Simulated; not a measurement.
Reactions of AlGaH8Si2, SMILES `[AlH2][SiH2][SiH2][GaH2]`.

Calculated with an electronic-structure code (gas phase, PBE0-D4/def2-TZVP geometries, no zero-point term in ΔE). CCSD(T)/CBS is the MP2 limit (def2-TZVPP, def2-QZVPP) plus CCSD(T) − MP2 in def2-TZVPP, frozen cores. This one scheme is used for every species. Double bonds are as drawn, so ΔE can hold a change between cis and trans. Functionals use def2-TZVPP. For Ga outer-core shells are correlated without core-valence functions, which leaves a few kJ/mol of doubt a bond. Scalar relativity is left out up to krypton. One conformer a species, not always the lowest. Close contacts that the SMILES don't draw, and that count in the energies: Cl···Al 2.53 Å in `[AlH2][SiH2][SiH2]Cl`; H···Al 2.01 Å in `B[CH](B)[AlH2]`.

```
                                                                                     reaction  r2SCAN-D4 (kJ/mol)  ωB97X-V (kJ/mol)
`[AlH2][SiH2][SiH2][GaH2]` + `O/C=N/[SiH3]` → `O/[C]([GaH2])=N/[SiH3]` + `[AlH2][SiH2][SiH3]`                  29                24
                            `[AlH2][SiH2][SiH2][GaH2]` + H₂ → `[AlH3]` + `[SiH3][SiH2][GaH2]`                   9                -6
                          `[AlH2][SiH2][SiH2][GaH2]` + NH₃ → `N[SiH2][GaH2]` + `[AlH2][SiH3]`                  -1               -14
       `[AlH2][SiH2][SiH2][GaH2]` + `FC[SiH3]` → `F[CH]([SiH3])[GaH2]` + `[AlH2][SiH2][SiH3]`                  47                40
                          `[AlH2][SiH2][SiH2][GaH2]` + CH₄ → `C[SiH2][SiH2][AlH2]` + `[GaH3]`                  47                35
                         `[AlH2][SiH2][SiH2][GaH2]` + HCl → `[AlH2][SiH2][SiH2]Cl` + `[GaH3]`                 -82               -89
           `[AlH2][SiH2][SiH2][GaH2]` + `[F][GaH2]` → `[F][GaH][GaH2]` + `[AlH2][SiH2][SiH3]`                  -9               -14
                 `[AlH2][SiH2][SiH2][GaH2]` + `BCB` → `B[CH](B)[AlH2]` + `[SiH3][SiH2][GaH2]`                 -68               -59
           `[AlH2][SiH2][SiH2][GaH2]` + `N[SiH3]` → `[AlH2][NH][SiH3]` + `[SiH3][SiH2][GaH2]`                 -89               -94
                  `[AlH2][SiH2][SiH2][GaH2]` + `N=C=N` → `N=C=N[SiH2][GaH2]` + `[AlH2][SiH3]`                 -35               -46
```

(1) Give the CCSD(T)/CBS values in the same order. (Best estimate.)

Largest T1 diagnostic: 0.017, for `N=C=N`.

Answers

(1) The calculation gave: 23, 1, -8, 41, 44, -80, -14, -63, -94, -43 kJ/mol.

Wall times of runs on species here (2 to 13 atoms): PBE0-D4/def2-TZVPP single point (25 runs), 0.05 to 6.5 s each on 2 to 4 threads; CCSD(T)/def2-QZVPP single point (10 runs), 0.15 to 49 s each on 2 to 4 threads, plus one NVIDIA H100 GPU for 2 of the runs; MP2/def2-QZVPP single point (15 runs), 10 to 42 s each on 2 to 4 threads, plus one NVIDIA H100 GPU for one of the runs; PBE0-D4/def2-TZVP vibrational analysis (23 runs), 0.15 s to 4.1 min each on 2 to 4 threads, plus one NVIDIA H100 GPU for one of the runs. They ran on various AMD EPYC, Arm Neoverse and Intel Xeon processors (where recorded). Some hosts and some GPUs were shared, so the times are rough. The program was a development build.
